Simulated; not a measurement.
Co IV, 24 electrons, occupied as [Ar] 3d6 (the NIST ground configuration). All-electron calculation, Dirac Kohn-Sham, BLYP, spin-unpolarised, spherical densities, point nucleus; open shells fill j = l - 1/2 first. Program: a radial shooting solver on a logarithmic mesh with Libxc functionals.

Normalised radial functions P(r) = r R(r) (large component), r in bohr:

```
   r/bohr * 2p1/2, o 3p3/2, + 4s1/2 (the largest magnitude, 2.06, reaches the edge; | marks zero, & curves that meet)
 0.002422                             &
 0.002775                             &
 0.003154                             &
 0.003613                             &+
  0.00414                             &+
 0.004705                             &+
  0.00539                             &+
 0.006176                             &+
 0.007019                             &+
 0.008042                             o&
  0.00914                             o&
  0.01047                             o&
    0.012                             o&
  0.01363                             o&
  0.01562                             |o&
   0.0179                             |o&
  0.02034                             |o+*
   0.0233                             |o+*
  0.02649                             |o+ *
  0.03035                             | &  *
  0.03477                             | &   *
  0.03951                             | +o    *
  0.04527                             |+ o     *
  0.05145                             |+  o      *
  0.05895                             |+   o       *
  0.06753                             +    o         *
  0.07676                             +     o          *
  0.08794                            +|      o            *
   0.1007                            +|       o             *
   0.1145                           + |       o               *
   0.1312                          +  |       o                 *
   0.1491                          +  |       o                  *
   0.1708                          +  |       o                  *
   0.1957                          +  |     o                    *
   0.2224                           + |    o                   *
   0.2548                           + | o                    *
    0.292                            o+                   *
   0.3318                         o   |+               *
   0.3802                      o      | +          *
   0.4321                   o         |   +     *
    0.495                o            |    + *
   0.5672              o              |   *+
   0.6446             o               |  * +
   0.7385             o               |*  +
   0.8394              o              |*+
   0.9616                o            &
    1.102                   o      +  *
    1.252                     o +     *
    1.435                     + o     *
    1.644                    +    o   *
    1.868                   +       o *
     2.14                   +        o*
    2.432                    +       o*
    2.787                      +      &
    3.193                       +     &
    3.629                         +   &
    4.157                           + &
    4.763                            +&
    5.413                            +&
    6.202                             &
    7.049                             &
    8.076                             &
```

2p1/2: eigenvalue -819.21 eV, 0 radial nodes, <r> = 0.223 bohr, 90 % of the charge inside 0.365 bohr. 3p3/2: eigenvalue -102.94 eV, 1 radial node at r = 0.285 bohr, <r> = 0.808 bohr, 90 % of the charge inside 1.24 bohr. 4s1/2 (empty): eigenvalue -32.773 eV, 3 radial nodes at r = 0.0728, 0.304, 0.937 bohr, <r> = 2.20 bohr, 90 % of the charge inside 3.19 bohr.

Time and hardware: the run behind this took 0.12 s of wall time on one thread (processor not recorded).
